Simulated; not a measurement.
`[AlH2][InH][Cl]` + `NC[SiH3]` → `NC[SiH2][AlH2]` + `[Cl][InH2]`  (formal exchange of groups at the Al–In bond)

Program: an electronic-structure code. Geometries: PBE0-D4/def2-TZVP. ΔE: electronic, gas phase. CBS: MP2 limit from def2 TZ/QZ plus the TZ coupled-cluster correction, frozen cores. Functionals use def2-TZVPP. def2 core potentials past Kr. For In outer-core shells are correlated without core-valence functions, which leaves a few kJ/mol of doubt a bond. One conformer a species, not always the lowest.

```tsv
level	ΔE (kcal/mol)
ωB97X-V	11.8
r2SCAN	12.4
PBE0	12.0
CCSD/def2-TZVPP	12.9
CCSD(T)/def2-TZVPP	12.5
HF/def2-QZVPP	14.3
SCS-MP2/def2-QZVPP	14.6
HF/CBS(def2)	14.3
```

Problem. What does CCSD(T)/CBS give? (Estimate.)

Solution. Computed: +13.4 kcal/mol. The listed levels differ from it by -1.6, -1.0, -1.4, -0.5, -0.9, 0.9, 1.2, 0.9 kcal/mol.

Largest T1 diagnostic among the species: 0.014.

CCSD(T)/CBS has its own doubt, a few kJ/mol and more with outer-core shells, so smaller differences from it don't rank the levels.

Wall times of runs on species here (4 to 12 atoms): PBE0-D4/def2-TZVPP single point (4 runs), 0.8 to 3.3 s each; PBE0-D4/def2-TZVP vibrational analysis (3 runs), 5.5 s to 1.7 min each. They ran on 2 to 4 threads of various Arm Neoverse and Intel Xeon processors. The hosts were shared, and the program was a development build.
